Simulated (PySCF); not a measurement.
Input for PySCF:
```python
from pyscf import gto, scf, dft

mol = gto.Mole()
mol.atom = '''
    As   -0.988186    0.085698   -1.072950
    As    0.663388    1.292591    0.155566
    As    0.992287   -1.019895   -0.332051
    As   -0.667489   -0.358394    1.249436
'''
mol.basis = 'sto-3g'
mol.charge = 1
mol.spin = 3
mol.verbose = 4
mol.build()

mf = dft.UKS(mol)
mf.xc = 'b3lyp'
mf.kernel()
mf.analyze()
```

**Question.** What does this run give for the number of basis functions, total energy, nuclear repulsion energy, HOMO energy, <S^2>?

**Answer.** 
* **number of basis functions**: 72
* **total energy**: -8841.9867 Eh
* **nuclear repulsion energy**: 1449.0691 Eh
* **HOMO energy**: -6.43 eV
* **<S^2>**: 3.758

These values belong to the state on which the SCF converged, which isn't shown to be the lowest.

**Question.** Roughly what does it cost on one core?

**Answer.** very roughly 12 core-seconds.
